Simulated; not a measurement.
Calculated with an electronic-structure code (gas phase, PBE0-D4/def2-TZVP geometries, no zero-point term in ΔE). CBS: MP2 limit from def2 TZ/QZ plus the TZ coupled-cluster correction, frozen cores. This one scheme is used for every species. DFT in def2-TZVPP. B3LYP here is the variant with VWN-RPA as its local correlation; programs differ in this. One conformer a species, not always the lowest.

`OB([SiH3])Cl` + `NC(O)=S` → `OC(=S)N[SiH3]` + `OBCl`  (cleavage of the Si–B bond)

```
             level  ΔE (kcal/mol)  difference from CCSD(T)/CBS
            PBE-D4          -13.9                          4.2
         r2SCAN-D4          -16.2                          1.9
           PBE0-D4          -15.1                          3.0
          B3LYP-D4          -17.0                          1.1
           ωB97X-V          -16.7                          1.4
           ωB97M-V          -17.9                          0.2
            B2PLYP          -17.7                          0.4
               PBE          -13.3                          4.8
            r2SCAN          -16.0                          2.1
              PBE0          -14.5                          3.6
             B3LYP          -16.0                          2.1
     HF/def2-TZVPP          -19.0                         -0.9
    MP2/def2-TZVPP          -20.0                         -1.9
SCS-MP2/def2-TZVPP          -19.9                         -1.8
   CCSD/def2-TZVPP          -18.1                          0.0
CCSD(T)/def2-TZVPP          -18.1                          0.0
     HF/def2-QZVPP          -19.3                         -1.2
    MP2/def2-QZVPP          -20.1                         -2.0
SCS-MP2/def2-QZVPP          -20.0                         -1.9
      HF/CBS(def2)          -19.3                         -1.2
     MP2/CBS(def2)          -20.0                         -1.9
    CCSD/CBS(def2)          -18.0                          0.1
       CCSD(T)/CBS          -18.1                            0
```

Largest T1 diagnostic among the species: 0.016.

From PBE to PBE0 (25 % exact exchange), in def2-TZVPP and without D4, ΔE moves by −1.3 kcal/mol. The D4 term adds −1.0 kcal/mol with B3LYP and −0.5 kcal/mol with PBE0; it sums over pairs of atoms, weighted by their polarisabilities, and B3LYP, whose exchange is more repulsive, gets the larger term.

CCSD(T)/CBS has its own doubt, a few kJ/mol and more with outer-core shells, so smaller differences from it don't rank the levels.

Wall times of runs on species here (5 to 10 atoms): PBE-D4/def2-TZVPP single point (4 runs), 0.9 to 2.9 s each on 2 to 4 threads; B3LYP-D4/def2-TZVPP single point (4 runs), 1.2 to 5 s each on 2 to 4 threads; wB97X-V/def2-TZVPP single point (4 runs), 2.4 to 8.5 s each on 2 to 4 threads; MP2/def2-QZVPP single point (3 runs), 14 to 20 s each on 2 to 4 threads; CCSD(T)/def2-TZVPP single point (4 runs), 6 s to 2.2 min each on 2 to 4 threads; CCSD(T)/def2-QZVPP single point, 4.8 min on 2 threads. They ran on Arm Neoverse V1 or Arm Neoverse V2 (where recorded). Some hosts were shared, and the program was a development build.
